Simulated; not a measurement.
Isolated molecules relaxed with PBE0-D4/def2-TZVP; ΔE leaves out vibrations. CCSD(T)/CBS adds triple-zeta CCSD(T) − MP2 to the extrapolated MP2 energy (def2 sets, frozen cores). Functionals use def2-TZVPP. B3LYP here is the variant with VWN-RPA as its local correlation; programs differ in this. def2 core potentials past Kr. For Mo outer-core shells are correlated without core-valence functions, which leaves a few kJ/mol of doubt a bond. One conformer a species, not always the lowest.

Reaction (substitution at a C–C bond): `CCSSCC` + `[OH][Mo]([OH])([F])([F])([F])[Cl]` → `C[O][Mo]([OH])([F])([F])([F])[Cl]` + `CCSSC`

| level | ΔE (kcal/mol) | difference from CCSD(T)/CBS |
| --- | --- | --- |
| r2SCAN-D4 | 3.0 | 0.7 |
| ωB97M-V | 3.7 | 1.4 |
| B2PLYP | 1.3 | -1.0 |
| PBE | 3.1 | 0.8 |
| r2SCAN | 3.0 | 0.7 |
| PBE0 | 3.5 | 1.2 |
| B3LYP | 1.9 | -0.4 |
| HF/def2-TZVPP | 1.7 | -0.6 |
| MP2/def2-TZVPP | 0.7 | -1.6 |
| SCS-MP2/def2-TZVPP | 0.4 | -1.9 |
| HF/def2-QZVPP | 1.7 | -0.6 |
| MP2/def2-QZVPP | 1.1 | -1.2 |
| SCS-MP2/def2-QZVPP | 0.8 | -1.5 |
| HF/CBS(def2) | 1.7 | -0.6 |
| MP2/CBS(def2) | 1.3 | -1.0 |
| CCSD/CBS(def2) | 2.8 | 0.5 |
| CCSD(T)/CBS | 2.3 | 0 |

Largest T1 diagnostic among the species: 0.025, so the coupled-cluster value is less sure than usual.

CCSD(T)/CBS has its own doubt, a few kJ/mol and more with outer-core shells, so smaller differences from it don't rank the levels.

Wall times of runs on species here (9 to 16 atoms): r2SCAN-D4/def2-TZVPP single point (4 runs), 2.6 to 12 s each on 2 to 4 threads, plus one NVIDIA H100 GPU for 3 of the runs; PBE0-D4/def2-TZVP vibrational analysis (3 runs), 1.7 to 2.4 min each on 2 to 4 threads, plus one NVIDIA H100 GPU for 2 of the runs. They ran on AMD EPYC 7R13 or Intel Xeon 6975P-C. The hosts and some GPUs were shared, so the times are rough. The program was a development build.
